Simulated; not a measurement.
Results of a calculation; reference values are marked as such.
Q: All-electron atom: the einsteinium ion Es3+ in [Rn] 5f10. Code: a radial shooting solver on a logarithmic mesh with Libxc functionals. Model: scalar-relativistic Kohn-Sham, BLYP, spin-polarised, spherical densities, point nucleus; open shells are filled with parallel spins first (spin-orbit coupling, left out, can overturn this in heavy ions). Some entries of the table are withheld. Estimate them.

orbital  occ.  eigenvalue (eV)  <r> (bohr)  <1/r> (bohr^-1)
1s down     1        -139417.2     0.01216            142.0
1s up       1        -139417.2     0.01216            142.0
2s up       1        -26852.02     0.05104            33.45
2s down     1        -26852.00     0.05104            33.45
2p up       3        -21633.64     0.04873            26.56
2p down     3        -21633.62     0.04873            26.56
3s up       1        -6956.567      0.1320            12.21
3s down     1        -6956.002      0.1320            12.22
3p up       3        -5534.322      0.1382            10.31
3p down     3        -5533.720      0.1382            10.31
3d up       5        -4449.232      0.1262            9.474
3d down     5        -4448.756      0.1262            9.474
4s up       1        -1867.328      0.2837            5.348
4s down     1        -1866.964      0.2837            5.348
4p up       3        -1404.871      0.3093            4.593
4p down     3        -1404.571      0.3093            4.592
4d up       5        -991.6931      0.3198            4.144
4d down     5        -991.3565      0.3197            4.144
4f up       7        -571.2138      0.3101            3.805
4f down     7        -570.6747      0.3100            3.805
5s up       1        -450.9064      0.5773            2.467
5s down     1        -449.2027      0.5765            2.472
5p up       3        -303.3709      0.6549            2.095
5p down     3        -301.1984      0.6539            2.099
5d up       5        -162.6806      0.7568              (1)
5d down     5        -160.1840      0.7559              (2)
6s up       1         -87.9139       1.257            1.057
6s down     1         -85.8231       1.265            1.050
6p up       3         -52.7371       1.569           0.8238
6p down     3         -51.2770       1.585           0.8135
5f up       7         -34.6952         (3)            1.219
5f down     3         -32.3310         (4)            1.207

A: 
(1) 5d up <1/r> (bohr^-1): 1.759
(2) 5d down <1/r> (bohr^-1): 1.763
(3) 5f up <r> (bohr): 1.086
(4) 5f down <r> (bohr): 1.103

The calculation behind this took 0.42 s (wall time) on one thread (processor not recorded).
